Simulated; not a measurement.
Values are calculated unless marked as measured or tabulated.
All-electron atom: Lr1.9+ in [Rn] 5f14 7s1.1 (fractional occupations, a model configuration).

Level of theory: Dirac Kohn-Sham, PBE, spin-unpolarised, spherical densities, finite nucleus; Fermi nuclear charge, rms radius 5.95 fm (estimated from 0.836 A^(1/3) + 0.57 fm) (a radial shooting solver on a logarithmic mesh with Libxc functionals).

Energy parts (hartree):
| part | energy |
|---|---|
| total | -37725.8409 |
| kinetic | 49649.6653 |
| electron-nucleus | -100554.5578 |
| Hartree | 13773.0587 |
| exchange-correlation | -594.0071 |

Orbitals (lengths in bohr, moments of r in powers of bohr; r(90%) holds 90 % of the orbital's charge):
orbital,occ.,eigenvalue (hartree),<r^2>,<r^4>,<1/r>,r(90%)
1s1/2,2,-5632.446,0.0001871,1.047e-07,152.6,0.0215
2s1/2,2,-1100.776,0.002700,0.00001331,39.72,0.0753
2p1/2,2,-1067.793,0.001800,7.271e-06,39.87,0.0643
2p3/2,4,-816.7926,0.002952,0.00001720,26.01,0.0801
3s1/2,2,-287.8620,0.01760,0.0004737,14.21,0.183
3p1/2,2,-272.2639,0.01557,0.0003909,14.16,0.175
3p3/2,4,-212.7520,0.02157,0.0007287,10.47,0.204
3d3/2,4,-188.2594,0.01594,0.0004474,10.38,0.181
3d5/2,6,-177.1052,0.01750,0.0005293,9.735,0.189
4s1/2,2,-78.33614,0.07984,0.009119,6.091,0.381
4p1/2,2,-70.96131,0.07835,0.008986,5.992,0.380
4p3/2,4,-54.59353,0.1035,0.01552,4.732,0.435
4d3/2,4,-42.99744,0.1000,0.01527,4.562,0.435
4d5/2,6,-40.14539,0.1075,0.01757,4.334,0.451
4f5/2,6,-24.86642,0.09570,0.01575,4.103,0.440
4f7/2,8,-24.06033,0.09912,0.01682,4.018,0.447
5s1/2,2,-18.73922,0.3217,0.1443,2.780,0.755
5p1/2,2,-15.62446,0.3401,0.1641,2.670,0.781
5p3/2,4,-11.27889,0.4501,0.2880,2.182,0.899
5d3/2,4,-6.72900,0.5360,0.4301,1.964,0.996
5d5/2,6,-6.09308,0.5804,0.5061,1.870,1.04
6s1/2,2,-3.14934,1.545,3.442,1.155,1.67
6p1/2,2,-2.19758,1.900,5.389,1.031,1.87
6p3/2,4,-1.51569,2.792,11.82,0.8197,2.28
5f5/2,6,-1.04810,1.148,2.725,1.369,1.54
5f7/2,8,-0.95036,1.235,3.234,1.325,1.60
7s1/2,1.1,-0.64344,10.14,149.7,0.4181,4.32

The highest occupied level is 7s1/2 at -17.509 eV. Summed over all electrons, <r^2> = 58.22 bohr^2, which gives a Langevin (diamagnetic) susceptibility term of -46.1 x 10^-6 cm^3/mol. The electron density at the nucleus is 1.574e+07 e/bohr^3. The density falls to 0.001 e/bohr^3 at r = 4.09 bohr.

Cost: the run behind this needed 0.2 s of wall time on one thread (processor not recorded).
